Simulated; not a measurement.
`[CH3][In]([NH2])[NH2]` + HCl → `[CH3][In]([NH2])[Cl]` + NH₃  (ligand exchange at the In–N bond)

Program: an electronic-structure code. Geometries: PBE0-D4/def2-TZVP. ΔE: electronic, gas phase. CCSD(T)/CBS is the MP2 limit (def2-TZVPP, def2-QZVPP) plus CCSD(T) − MP2 in def2-TZVPP, frozen cores. This one scheme is used for every species. DFT in def2-TZVPP. Elements past krypton have def2 core potentials. For In outer-core shells are correlated without core-valence functions, which leaves a few kJ/mol of doubt a bond. One conformer a species, not always the lowest.

Question: Is it downhill or uphill in electronic energy at CCSD(T)/CBS, and by how much? (Best estimate.)

Answer: the program gave: Downhill: ΔE = -1.27 eV.

Question: What do these levels give: r2SCAN-D4, BLYP, r2SCAN0, CCSD(T)/def2-SVP, CCSD/def2-TZVPP, HF/def2-QZVPP? (Estimate.)

Answer: The calculation gave: r2SCAN-D4 -1.37, BLYP -1.31, r2SCAN0 -1.40, CCSD(T)/def2-SVP -1.33, CCSD/def2-TZVPP -1.28, HF/def2-QZVPP -1.50 eV.

Largest T1 diagnostic among the species: 0.013.

Leaving LDA and LC-ωPBE aside and taking each functional with its dispersion term where it has one, the values, not all of them listed here, spread over 0.12 eV, from B97M-V to BLYP-D4. LDA lies +0.08 eV from PBE without D4. From BLYP to BHLYP (50 % exact exchange), in def2-TZVPP and without D4, ΔE moves by −0.10 eV.

Wall times of runs on species here (2 to 11 atoms): BLYP-D4/def2-TZVPP single point (4 runs), 0.2 to 3.4 s each; CCSD(T)/def2-SVP single point (4 runs), 0.1 to 11 s each; PBE0-D4/def2-TZVP relaxation (4 runs), 0.65 to 33 s each; PBE0-D4/def2-TZVP vibrational analysis (4 runs), 1.5 s to 3.9 min each. They ran on 2 to 4 threads of AMD EPYC 7R13 (where recorded). Some hosts were shared, and the program was a development build.
